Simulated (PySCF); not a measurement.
## Structure elucidation problem

An unknown has the formula C5H6O2. Its calculated NMR data are:

¹H NMR (400 MHz, computed): δ 8.13 (dd, J = 15.6, 8.2 Hz, 1H), 7.12 (dd, J = 18.9, 2.6 Hz, 1H), 6.46 (dd, J = 18.9, 12.1 Hz, 1H), 6.19 (dd, J = 12.1, 2.6 Hz, 1H), 5.12 (d, J = 15.6 Hz, 1H), 4.72 (d, J = 8.2 Hz, 1H).

¹³C{¹H} NMR (computed): δ 168.5 (C), 150.3 (CH), 143.5 (CH2), 136.1 (CH), 101.5 (CH2).

Method: geometry: PBE0-D3(BJ)/def2-TZVP, B3LYP/pcJ-2 coupling constants (without the spin–dipole term), σ from GIAO-B97-2/pcSseg-2, in PySCF (in vacuum, non-relativistic Hamiltonian, one computed conformer).

Referencing at the same level of theory: ¹H (σ = 31.64 ppm) and ¹³C (σ = 185.38 ppm) vs TMS.

Question: Choose the structure that fits.
A. OCc1ccoc1
B. COc1ccoc1
C. C=COC(=O)C=C
D. OCc1ccco1
E. COc1ccco1

Answer: C. 

The formula gives 3 degrees of unsaturation (no ring in the answer). 5 carbon signals for 5 carbons: no two carbons are equivalent. Carbon types of the structure: 1 × C, 2 × CH, 2 × CH2, which accounts for all hydrogens. δC 168.5: ester carbonyl carbon; lone-pair donation from the attached heteroatom keeps it upfield of a ketone carbonyl. δC 150.3: alkene carbon bearing oxygen; an sp2 carbon further deshielded by the attached heteroatom. δC 143.5: β carbon of a C=C–C=O unit; conjugation with the carbonyl draws π density from the β position. δC 136.1: α carbon of a C=C–C=O unit; as expected for a trigonal carbon in a double bond. δC 101.5: β carbon of an enol-ether or enamine type C=C; the O or N lone pair pushes π density onto this β carbon and shields it. The protons at 6.46 and 7.12 share a coupling of 18.9 Hz (vicinal, trans across C=C). The protons at 5.12 and 8.13 share a coupling of 15.6 Hz (vicinal, trans across C=C). The protons at 6.46 and 6.19 share a coupling of 12.1 Hz (vicinal, cis across C=C). The protons at 4.72 and 8.13 share a coupling of 8.2 Hz (vicinal, cis across C=C).

The others: OCc1ccoc1 would give 4 signals for carbon-bound and other non-exchanging H, not 6; OCc1ccco1 would give 4 signals for carbon-bound and other non-exchanging H, not 6; COc1ccoc1 would give 4 signals for carbon-bound and other non-exchanging H, not 6; COc1ccco1 would give 4 signals for carbon-bound and other non-exchanging H, not 6.

Multiplet labels drop couplings under 1 Hz and merge nearly equal ones. Shifts are as computed. Against solution values, carbons near 30 ppm lie about +3 ppm off and those near 130 ppm about +7 ppm. Of 1309 compounds with measured shifts, 239 miss one by over three times the rms of a fit or turn the order of signals round; such compounds aren't used in these exercises.

Wall-clock times with 13 atoms in the input: B97-2/pcSseg-2 NMR shielding (5 runs), 34 s to 1.8 min each on 1 to 2 threads; B3LYP/pcJ-2 indirect spin-spin coupling, 3.8 min on 2 threads. They ran on various Arm Neoverse and Intel Xeon processors. The times give a sense of scale, and aren't a controlled comparison. The hosts were shared with other jobs, which can slow a run.
